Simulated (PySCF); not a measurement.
Species: Cu(SMe2)(OH), C2H7CuOS (singlet state).
Structure used (PBE0-D3(BJ)/def2-SVP), in Å, numbered top down from 1:
```xyz
12
C2H7CuOS angstrom
Cu     0.4175   -0.7940   -1.5888
S      0.3084   -0.6376    0.5787
C     -1.4269   -0.2771    0.9429
C      1.0660    0.9584    0.9712
H     -1.7873    0.5688    0.3422
H     -1.5454   -0.0683    2.0157
H     -1.9980   -1.1775    0.6813
H      0.6190    1.7628    0.3720
H      0.9542    1.1685    2.0446
H      2.1321    0.8715    0.7246
O      0.4670   -0.8288   -3.3659
H      0.9088   -1.6296   -3.6675
```

The closed-shell ground state was solved at several levels (PySCF, density fitting, gas phase, non-relativistic).

| level | basis functions | HOMO (eV) | LUMO (eV) | gap (eV) | dipole (D) |
| --- | --- | --- | --- | --- | --- |
| wB97X-D/def2-SVPD | 180 | -7.95 | 1.19 | 9.14 | 6.96 |
| PBE/pcSseg-1 (pcSseg-2 on Cu) | 183 | -4.21 | -0.95 | 3.26 | 5.68 |
| B3LYP/pcSseg-1 (pcSseg-2 on Cu) | 183 | -5.41 | -0.29 | 5.12 | 6.25 |

(1) Estimate the row for PBE0/pcSseg-1 (pcSseg-2 on Cu), a basis of 183 functions; the other rows only guide the guess.

(2) Over all these levels, which gives the widest orbital gap and which the narrowest?

(3) In the pcSseg-1 (pcSseg-2 on Cu) basis, how does the gap go with the fixed share of exact exchange?

(4) How far do the dipole and the HOMO energy spread over the levels?

Results:

(1) HOMO -5.66 eV, LUMO -0.06 eV, gap 5.60 eV, dipole 6.37 D.

(2) wB97X-D/def2-SVPD (range-separated hybrid) has the widest, 9.14 eV, and PBE/pcSseg-1 (pcSseg-2 on Cu) (GGA) the narrowest, 3.26 eV. Functional and basis both differ between the two, so the spread mixes both effects.

(3) PBE (0 %) 3.26 eV; B3LYP (20 %) 5.12 eV; PBE0 (25 %) 5.60 eV. Each rise in the share widens the gap here.

(4) The dipole runs from 5.68 to 6.96 D (mean 6.31 D) and the HOMO from -7.95 to -4.21 eV.

Wall-clock times with 12 atoms in the input: B3LYP/pcSseg-1 Cu:pcSseg-2 NMR shielding, 19 s; PBE0/pcSseg-1 Cu:pcSseg-2 NMR shielding, 32 s; PBE/pcSseg-1 Cu:pcSseg-2 NMR shielding, 38 s; TDDFT wB97X-D/def2-SVPD, 1.8 min. They ran on one thread of Arm Neoverse V1. Each time covers all that its run computed. The hosts were shared with other jobs.
